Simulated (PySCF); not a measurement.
PySCF input:

```python
from pyscf import gto, scf, dft

mol = gto.M(
    atom='''
    Be    0.15407420    0.14286627    0.01800058
    H     0.21621437   -0.96451612    0.86310910
    H    -0.83251117    0.39305104   -0.93511142
    ''',
    basis='def2-tzvpd',
    charge=-1,
    spin=1,
    verbose=4,
)

mf = dft.UKS(mol, xc='pw6b95').density_fit(auxbasis='def2-universal-jkfit')
mf.grids.level = 3
mf.conv_tol = 1e-9
mf.max_cycle = 100
mf.max_memory = 1500
mf.kernel()
if not mf.converged:
    mf = mf.newton()
    mf.kernel(mf.make_rdm1())
for _ in range(2):
    mo, _, stable, _ = mf.stability(return_status=True)
    if stable:
        break
    mf.kernel(mf.make_rdm1(mo, mf.mo_occ))
mf.analyze()
```

What final total energy does it print?

-15.92019 Eh (PW6B95/def2-TZVPD).
